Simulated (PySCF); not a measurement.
HBF, charge +1, singlet, at a GFN2-xTB geometry (a state made from the parent by changing its charge). Base run: PBE/def2-SVP (PySCF).

Here is a job for PySCF.
```python
from pyscf import gto, scf, dft, solvent

mol = gto.M(
    atom='''
B    -0.00000000   -0.00000000   -0.64034455
F     0.00000000    0.00000000    0.55728834
H    -0.00000000   -0.00000000   -1.81387235
''',
    basis='def2-svp',
    charge=1,
    verbose=3,
)

mf = dft.RKS(mol)
mf.xc = 'pbe'
mf.kernel()
```

The base run was repeated with changes; each row names its change, and settings that it needs were set with it.

| change | ΔE vs base (kJ/mol) | HOMO-LUMO gap (eV) |
|---|---|---|
| base | 0.00 | 9.89 |
| model = ddCOSMO; solvent = dichloromethane | -264.4 | 9.86 |
| model = IEF-PCM; solvent = methanol | -287.8 | 9.80 |
| model = IEF-PCM; solvent = dichloromethane; vdw_scale = 1.4 | -227.2 | 9.84 |
| model = IEF-PCM; solvent = dimethylsulfoxide | -290.6 | 9.80 |
| model = IEF-PCM; solvent = dichloromethane; lebedev_order = 11 | -263.5 | 9.81 |
| model = C-PCM; solvent = dichloromethane | -263.7 | 9.80 |
| model = IEF-PCM; solvent = dichloromethane; vdw_scale = 1.0 | -316.1 | 9.75 |
| model = IEF-PCM; solvent = dichloromethane | -263.7 | 9.81 |
| model = IEF-PCM; solvent = dichloromethane; lebedev_order = 41 | -263.7 | 9.81 |
| model = IEF-PCM; solvent = dichloromethane; vdw_scale = 1.1 | -287.1 | 9.78 |
| model = IEF-PCM; solvent = acetonitrile | -288.6 | 9.80 |

The base is the gas phase, so ΔE is the electrostatic part of solvation at a fixed geometry, without cavity and dispersion terms.
